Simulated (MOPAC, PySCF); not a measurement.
[Hf(F)3(N(CH3)2)], neutral singlet in the gas phase. 

Cartesian coordinates (Å):
```xyz
13

Hf    -0.1594     0.2268     0.1605
F     -1.1553    -0.6007     1.5916
F     -1.1702     0.7405    -1.4012
F      1.3014    -0.9256    -0.3632
N      0.6703     1.9149     0.9128
C      1.0454     3.0472     0.0812
C      1.0564     2.0497     2.3083
H      0.5730     3.9937     0.4366
H      2.1496     3.2090     0.0703
H      0.7187     2.8932    -0.9692
H      2.1613     2.1534     2.4271
H      0.5846     2.9433     2.7817
H      0.7378     1.1622     2.8953
```
Charge 0, multiplicity 1.

All levels are single points at this geometry (PBE-D3(BJ)/def2-SVP); Pople sets use spherical d functions. Orbital energies aren't observables, and empty levels follow the basis.

TPSSh-D3(BJ)/def2-TZVP in PySCF gives HOMO (eV) = -6.30.

**Question.** Estimate the HOMO (eV) from each of these levels: PBE-D3(BJ)/def2-TZVP in PySCF; B3LYP/6-311+G** (LANL2DZ on Hf) in PySCF; B3LYP/LANL2DZ in PySCF; BP86/6-31G* (LANL2DZ on Hf) in PySCF; PBE/6-31G* (LANL2DZ on Hf) in PySCF; SVWN5/6-31G* (LANL2DZ on Hf) in PySCF; PM6 in MOPAC; PM7 in MOPAC.

**Answer.** 
```json
[
 {"level": "PBE-D3(BJ)/def2-TZVP in PySCF", "HOMO (eV)": "-5.73"},
 {"level": "B3LYP/6-311+G** (LANL2DZ on Hf) in PySCF", "HOMO (eV)": "-7.05"},
 {"level": "B3LYP/LANL2DZ in PySCF", "HOMO (eV)": "-6.88"},
 {"level": "BP86/6-31G* (LANL2DZ on Hf) in PySCF", "HOMO (eV)": "-5.65"},
 {"level": "PBE/6-31G* (LANL2DZ on Hf) in PySCF", "HOMO (eV)": "-5.54"},
 {"level": "SVWN5/6-31G* (LANL2DZ on Hf) in PySCF", "HOMO (eV)": "-5.67"},
 {"level": "PM6 in MOPAC", "HOMO (eV)": "-9.19"},
 {"level": "PM7 in MOPAC", "HOMO (eV)": "-10.03"}
]
```
